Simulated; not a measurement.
A set of 12 reactions (ligand exchange), with CCSD(T)/CBS values in kJ/mol:

| reaction | ΔE |
| --- | --- |
| `[NH2][Al]([OH])[SiH2]Cl` + `B[SeH]` → `B[Se][SiH2]Cl` + `[NH2][AlH][OH]` | -53.0 |
| `C=[C]([AlH2])[SiH2]O` + NH₃ → `[NH2][AlH2]` + `C=C[SiH2]O` | -82.0 |
| `[BH2][SnH2][NH2]` + `[NH2][AlH][OH]` → `B[O][AlH][NH2]` + `[NH2][SnH3]` | -151.1 |
| `C[SiH2]F` + `[SiH3]S` → `F[SiH2]S[SiH3]` + CH₄ | -70.5 |
| `OB(F)[NH][AlH2]` + NH₃ → `[NH2][AlH2]` + `NB(O)F` | 5.5 |
| `F[C](F)(F)[GeH3]` + `CN[SiH2]O` → `C[N]([GeH3])[SiH2]O` + `FC(F)F` | -50.6 |
| `[CH3][Mo]([NH2])(=[S])=[S]` + HCl → `[CH3][Mo](=[S])(=[S])[Cl]` + NH₃ | -53.5 |
| `B/C=C/O[SiH3]` + `O[SiH](F)[SiH3]` → `F[SiH]([SiH3])O[SiH3]` + `B/C=C/O` | -30.7 |
| `CNC([SiH3])S` + `O[Si](O)(Cl)Cl` → `O[Si](Cl)(Cl)O[SiH3]` + `CNCS` | -110.4 |
| `OC1([SiH3])[SiH2]S1` + `CO[SiH2]S` → `CO[SiH2]S[SiH3]` + `OC1[SiH2]S1` | -68.6 |
| `[Cl][InH][GeH3]` + `N=C=O` → `O=C=[N][GeH3]` + `[Cl][InH2]` | 19.0 |
| `FC(F)(F)O[SiH3]` + `C[SiH2][TeH]` → `C[SiH2][Te][SiH3]` + `OC(F)(F)F` | 18.0 |

Isolated molecules relaxed with PBE0-D4/def2-TZVP; ΔE leaves out vibrations. CCSD(T)/CBS is the MP2 limit (def2-TZVPP, def2-QZVPP) plus CCSD(T) − MP2 in def2-TZVPP, frozen cores. This one scheme is used for every species. Double bonds are as drawn, so ΔE can hold a change between cis and trans. DFT in def2-TZVPP. B3LYP here is the variant with VWN-RPA as its local correlation; programs differ in this. def2 core potentials past Kr. For Ge, In, Mo, Se, Sn, Te outer-core shells are correlated without core-valence functions, which leaves a few kJ/mol of doubt a bond. Scalar relativity is left out up to krypton. Each species was taken in one conformer, which may not be the lowest.

(1) Give the mean, mean absolute and largest difference (level minus CCSD(T)/CBS, kJ/mol) for: PBE-D4, PBE0-D4, ωB97X-V, ωB97M-V, PBE, PBE0, B3LYP, HF/def2-TZVPP, MP2/def2-TZVPP, SCS-MP2/def2-TZVPP, CCSD/def2-TZVPP, CCSD(T)/def2-TZVPP, HF/def2-QZVPP, MP2/def2-QZVPP. (Best estimate.)

The largest T1 diagnostic in the set is 0.025, for `[CH3][Mo](=[S])(=[S])[Cl]` (customary mark 0.02).

CCSD(T)/CBS is a level of theory with its own doubt, and the functionals carry their triple-zeta basis error, so these figures describe this set and don't rank the functionals.

Results:

(1) Computed: 
```json
{"level": "PBE-D4", "mean": "3.3", "mean absolute": "6.9", "largest": "17.1"}
{"level": "PBE0-D4", "mean": "0.7", "mean absolute": "5.0", "largest": "-12.0"}
{"level": "ωB97X-V", "mean": "0.4", "mean absolute": "4.3", "largest": "-9.4"}
{"level": "ωB97M-V", "mean": "0.1", "mean absolute": "3.7", "largest": "-10.3"}
{"level": "PBE", "mean": "3.9", "mean absolute": "6.8", "largest": "19.3"}
{"level": "PBE0", "mean": "1.3", "mean absolute": "4.7", "largest": "11.1"}
{"level": "B3LYP", "mean": "0.7", "mean absolute": "6.9", "largest": "15.1"}
{"level": "HF/def2-TZVPP", "mean": "-6.6", "mean absolute": "12.4", "largest": "-35.5"}
{"level": "MP2/def2-TZVPP", "mean": "-4.2", "mean absolute": "4.9", "largest": "-17.5"}
{"level": "SCS-MP2/def2-TZVPP", "mean": "-3.9", "mean absolute": "5.5", "largest": "-14.7"}
{"level": "CCSD/def2-TZVPP", "mean": "-0.2", "mean absolute": "4.5", "largest": "-10.3"}
{"level": "CCSD(T)/def2-TZVPP", "mean": "0.2", "mean absolute": "3.2", "largest": "-8.4"}
{"level": "HF/def2-QZVPP", "mean": "-7.0", "mean absolute": "13.1", "largest": "-38.4"}
{"level": "MP2/def2-QZVPP", "mean": "-4.5", "mean absolute": "4.8", "largest": "-20.2"}
```

Wall-clock times of runs on species here (2 to 14 atoms): PBE-D4/def2-TZVPP single point (44 runs), 0.25 to 6.5 s each on 2 to 4 threads, plus one NVIDIA H100 GPU for 2 of the runs; wB97X-V/def2-TZVPP single point (44 runs), 0.6 to 18 s each on 2 to 4 threads, plus one NVIDIA H100 GPU for 2 of the runs; wB97M-V/def2-TZVPP single point (44 runs), 0.8 to 26 s each on 2 to 4 threads, plus one NVIDIA H100 GPU for 2 of the runs; CCSD(T)/def2-QZVPP single point (14 runs), 0.95 s to 3.2 min each on 2 to 4 threads, plus one NVIDIA H100 GPU for 6 of the runs; PBE0-D4/def2-TZVP relaxation (44 runs), 0.65 s to 7.6 min each on 2 to 4 threads, plus one NVIDIA H100 GPU for 3 of the runs; PBE0-D4/def2-TZVP vibrational analysis (36 runs), 1.5 s to 8.5 min each on 2 to 4 threads, plus one NVIDIA H100 GPU for one of the runs. They ran on various AMD EPYC and Arm Neoverse processors (where recorded). Some hosts and some GPUs were shared, so the times are rough. The program was a development build.
